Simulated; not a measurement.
All-electron atom: the fermium ion Fm30+ in [Xe] 4f14 5d2.

All-electron calculation, non-relativistic Kohn-Sham, LB94 model potential, spin-polarised, spherical densities, point nucleus; open shells are filled with parallel spins first (spin-orbit coupling, left out, can overturn this in heavy ions); relativity is left out, which matters for an element this heavy. Program: a radial shooting solver on a logarithmic mesh with Libxc functionals.

Energy parts (eV):
| part | energy |
|---|---|
| kinetic | 842089.90 |
| electron-nucleus | -1934820.56 |
| Hartree | 264291.98 |
(The LB94 potential has no energy functional, so no total or exchange-correlation energy is given.)

Orbitals (lengths in bohr, moments of r in powers of bohr; <r^-3> diverges for s and p1/2):
| orbital | occ. | eigenvalue (eV) | <r^-3> | <1/r> |
|---|---|---|---|---|
| 1s up | 1 | -120587.9 | - | 99.48 |
| 1s down | 1 | -120588.0 | - | 99.48 |
| 2s up | 1 | -22013.73 | - | 23.68 |
| 2s down | 1 | -22013.30 | - | 23.68 |
| 2p up | 3 | -21395.58 | 36660 | 23.75 |
| 2p down | 3 | -21395.35 | 36660 | 23.75 |
| 3s up | 1 | -6345.632 | - | 9.410 |
| 3s down | 1 | -6345.490 | - | 9.409 |
| 3p up | 3 | -6035.961 | 8476 | 9.385 |
| 3p down | 3 | -6035.731 | 8475 | 9.385 |
| 3d up | 5 | -5456.270 | 1559 | 9.348 |
| 3d down | 5 | -5455.765 | 1559 | 9.348 |
| 4s up | 1 | -2282.675 | - | 4.354 |
| 4s down | 1 | -2282.491 | - | 4.351 |
| 4p up | 3 | -2134.454 | 2307 | 4.290 |
| 4p down | 3 | -2134.234 | 2304 | 4.287 |
| 4d up | 5 | -1857.119 | 397.3 | 4.165 |
| 4d down | 5 | -1856.844 | 396.9 | 4.163 |
| 4f up | 7 | -1471.115 | 109.0 | 3.978 |
| 4f down | 7 | -1470.881 | 108.9 | 3.977 |
| 5s up | 1 | -1085.975 | - | 2.255 |
| 5s down | 1 | -1084.949 | - | 2.261 |
| 5p up | 3 | -1020.660 | 738.0 | 2.196 |
| 5p down | 3 | -1019.542 | 743.2 | 2.202 |
| 5d up | 2 | -901.9654 | 120.8 | 2.078 |
| 5d down | 0 | -900.7254 | 121.8 | 2.084 |

The highest occupied level is 5d up at -901.97 eV. For comparison, the ionisation energy in NIST's Atomic Spectra Database is 909 eV (theoretical). In exact Kohn-Sham theory the highest level is minus the ionisation energy, but local and semilocal functionals leave it too shallow, through self-interaction and a potential that decays too fast; potentials with the right tail come closer. The spin density at the nucleus is -2.680 e/bohr^3 (1s 0.165, 2s -1.551, 3s 0.580, 4s 3.192, 5s -5.065). Summed over all electrons, <r^2> = 8.267 bohr^2, which gives a Langevin (diamagnetic) susceptibility term of -6.55 x 10^-6 cm^3/mol.

Time and hardware: the run behind this took 0.22 s of wall time on one thread (processor not recorded).
